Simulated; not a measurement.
The numbers below are computed, except where a source is named.
Rb, configuration [Kr] 5s1.

Code: a radial shooting solver on a logarithmic mesh with Libxc functionals. Model: scalar-relativistic Kohn-Sham, PBE, spin-polarised, spherical densities, finite nucleus; open shells are filled with parallel spins first (spin-orbit coupling, left out, can overturn this in heavy ions); Fermi nuclear charge, rms radius 4.2036 fm.

Energy parts (hartree):
total: -2981.17407
kinetic: 3053.14890
electron-nucleus: -7184.60123
Hartree: 1250.94669
exchange-correlation: -100.66842

Orbitals (lengths in bohr, moments of r in powers of bohr; <r^-3> diverges for s and p1/2; r(90%) holds 90 % of the orbital's charge):
orbital,occ.,eigenvalue (hartree),r(90%),<r>,<r^-3>
1s up,1,-552.4688,0.0721,0.04029,-
1s down,1,-552.4685,0.0721,0.04029,-
2s up,1,-73.79793,0.275,0.1778,-
2s down,1,-73.79777,0.275,0.1778,-
2p up,3,-65.42061,0.253,0.1551,1644
2p down,3,-65.42047,0.253,0.1551,1644
3s up,1,-10.94900,0.758,0.5106,-
3s down,1,-10.94871,0.758,0.5106,-
3p up,3,-8.26191,0.789,0.5188,249.1
3p down,3,-8.26160,0.789,0.5187,249.1
3d up,5,-3.81849,0.856,0.5254,30.89
3d down,5,-3.81814,0.856,0.5253,30.90
4s up,1,-1.17071,2.15,1.456,-
4s down,1,-1.16895,2.15,1.455,-
4p up,3,-0.58609,2.63,1.731,23.95
4p down,3,-0.58282,2.61,1.723,24.13
5s up,1,-0.08954,7.76,5.171,-
5p up,0,-0.03283,11.2,7.376,0.9009

The highest occupied level is 5s up at -2.436 eV. The spin density at the nucleus is 3.281 e/bohr^3 (1s 0.021, 2s 0.005, 3s -0.005, 4s -0.092, 5s 3.351).

Cost: the calculation behind this took 0.2 s (wall time) on one thread (processor not recorded).
